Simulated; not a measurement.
Se IV, configuration [Ar] 3d10 4s2 4p1.

All-electron calculation, Dirac Kohn-Sham, PBE, spin-unpolarised, spherical densities, finite nucleus; open shells fill j = l - 1/2 first; Fermi nuclear charge, rms radius 4.14 fm. Program: a radial shooting solver on a logarithmic mesh with Libxc functionals.

Energy parts (eV):
total: -66064.527
kinetic: 67651.314
electron-nucleus: -158402.091
Hartree: 27050.798
exchange-correlation: -2364.548

Orbitals (lengths in bohr, moments of r in powers of bohr; r(90%) holds 90 % of the orbital's charge):
1s1/2: occ. 2; eigenvalue (eV) -12537.94; r(90%) 0.0788; <r> 0.04408
2s1/2: occ. 2; eigenvalue (eV) -1643.088; r(90%) 0.303; <r> 0.1957
2p1/2: occ. 2; eigenvalue (eV) -1477.835; r(90%) 0.276; <r> 0.1685
2p3/2: occ. 4; eigenvalue (eV) -1436.065; r(90%) 0.281; <r> 0.1723
3s1/2: occ. 2; eigenvalue (eV) -249.7617; r(90%) 0.855; <r> 0.5736
3p1/2: occ. 2; eigenvalue (eV) -193.2194; r(90%) 0.891; <r> 0.5819
3p3/2: occ. 4; eigenvalue (eV) -187.3382; r(90%) 0.906; <r> 0.5924
3d3/2: occ. 4; eigenvalue (eV) -89.8556; r(90%) 1.03; <r> 0.6240
3d5/2: occ. 6; eigenvalue (eV) -88.9550; r(90%) 1.04; <r> 0.6282
4s1/2: occ. 2; eigenvalue (eV) -49.2531; r(90%) 2.40; <r> 1.640
4p1/2: occ. 1; eigenvalue (eV) -36.7567; r(90%) 2.76; <r> 1.866
4p3/2: occ. 0; eigenvalue (eV) -36.1655; r(90%) 2.80; <r> 1.892
4d3/2: occ. 0; eigenvalue (eV) -19.5162; r(90%) 4.00; <r> 2.670
4d5/2: occ. 0; eigenvalue (eV) -19.4606; r(90%) 4.01; <r> 2.678
5s1/2: occ. 0; eigenvalue (eV) -18.3415; r(90%) 5.18; <r> 3.653

The highest occupied level is 4p1/2 at -36.757 eV. The density falls to 0.001 e/bohr^3 at r = 3.27 bohr.

Timing: the calculation behind this took 0.12 s of wall time on one thread (processor not recorded).
